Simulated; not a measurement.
Ionisation ladder of palladium, from Pd to Pd21+. Each ion is in the ground configuration listed by NIST, and IE = E(next ion) - E(this ion). Method: Dirac Kohn-Sham, PBE, spin-unpolarised, spherical densities, finite nucleus; open shells fill j = l - 1/2 first; Fermi nuclear charge, rms radius 4.5318 fm; computed with a radial shooting solver on a logarithmic mesh with Libxc functionals.

| species | configuration | IE, Delta-SCF (eV) | -e(HOMO) (eV) | HOMO | <r> HOMO (bohr) | IE, NIST (eV) | kind | error (eV) |
|---|---|---|---|---|---|---|---|---|
| Pd | [Kr] 4d10 | 8.928 | 3.881 | 4d5/2 | 1.61 | 8.337 | exp. | +0.591 |
| Pd+ | [Kr] 4d9 | 20.590 | 14.406 | 4d5/2 | 1.47 | 19.4 | semi-emp. | +1.160 |
| Pd2+ | [Kr] 4d8 | 34.088 | 27.073 | 4d5/2 | 1.38 | 32.930 | semi-emp. | +1.158 |
| Pd3+ | [Kr] 4d7 | 49.029 | 41.341 | 4d5/2 | 1.31 | 46 | theory | +3.029 |
| Pd4+ | [Kr] 4d6 | 65.185 | 56.919 | 4d5/2 | 1.26 | 61 | theory | +4.185 |
| Pd5+ | [Kr] 4d5 | 82.406 | 73.628 | 4d5/2 | 1.21 | 84 | theory | -1.694 |
| Pd6+ | [Kr] 4d4 | 101.37 | 92.072 | 4d3/2 | 1.16 | 101 | theory | +0.4 |
| Pd7+ | [Kr] 4d3 | 120.54 | 110.81 | 4d3/2 | 1.12 | 120 | theory | +0.5 |
| Pd8+ | [Kr] 4d2 | 140.54 | 130.41 | 4d3/2 | 1.09 | 141 | theory | -0.5 |
| Pd9+ | [Kr] 4d1 | 161.31 | 150.80 | 4d3/2 | 1.06 | 160 | theory | +1.4 |
| Pd10+ | [Kr] | 238.72 | 226.93 | 4p3/2 | 0.941 | 238.6 | semi-emp. | +0.2 |
| Pd11+ | [Ar] 3d10 4s2 4p5 | 262.63 | 250.60 | 4p3/2 | 0.927 | 260 | theory | +2.6 |
| Pd12+ | [Ar] 3d10 4s2 4p4 | 286.99 | 274.74 | 4p3/2 | 0.913 | 286 | theory | +1.0 |
| Pd13+ | [Ar] 3d10 4s2 4p3 | 311.76 | 299.31 | 4p3/2 | 0.899 | 311 | theory | +0.8 |
| Pd14+ | [Ar] 3d10 4s2 4p2 | 343.77 | 330.89 | 4p1/2 | 0.869 | 342 | theory | +1.8 |
| Pd15+ | [Ar] 3d10 4s2 4p1 | 369.73 | 356.70 | 4p1/2 | 0.857 | 369.1 | semi-emp. | +0.6 |
| Pd16+ | [Ar] 3d10 4s2 | 432.38 | 418.84 | 4s1/2 | 0.824 | 427 | theory | +5.4 |
| Pd17+ | [Ar] 3d10 4s1 | 459.82 | 446.00 | 4s1/2 | 0.814 | 457.5 | semi-emp. | +2.3 |
| Pd18+ | [Ar] 3d10 | 810.79 | 780.04 | 3d5/2 | 0.349 | 810 | theory | +0.8 |
| Pd19+ | [Ar] 3d9 | 873.38 | 841.82 | 3d5/2 | 0.343 | 869 | theory | +4.4 |
| Pd20+ | [Ar] 3d8 | 937.56 | 905.20 | 3d5/2 | 0.337 | 933 | theory | +4.6 |
| Pd21+ | [Ar] 3d7 | 1003.3 | 970.18 | 3d5/2 | 0.332 | 1000 | theory | +3.3 |

Reference values: NIST Atomic Spectra Database (exp. = measured, semi-emp. = semi-empirical, theory = theoretical value adopted there). Errors are taken from the NIST values before rounding. The ionisation energy per charge of the ion left behind rises most, in proportion, at Pd18+ ([Ar] 3d10), from 25.545 to 42.673 eV. Against the entries that are not theoretical the mean signed error is +2.9 % and the largest +7.1 %. Spin polarisation and multiplet splitting are left out, so open shells lie too high by an amount that depends on their filling.

Beside tabulated values, note that spin-unpolarised runs miss the spin-polarisation part of the exchange energy of open shells.

Timing: 23 timed runs behind this needed 0.07 to 0.12 s of wall time each (median 0.09 s), on one thread (processor not recorded).
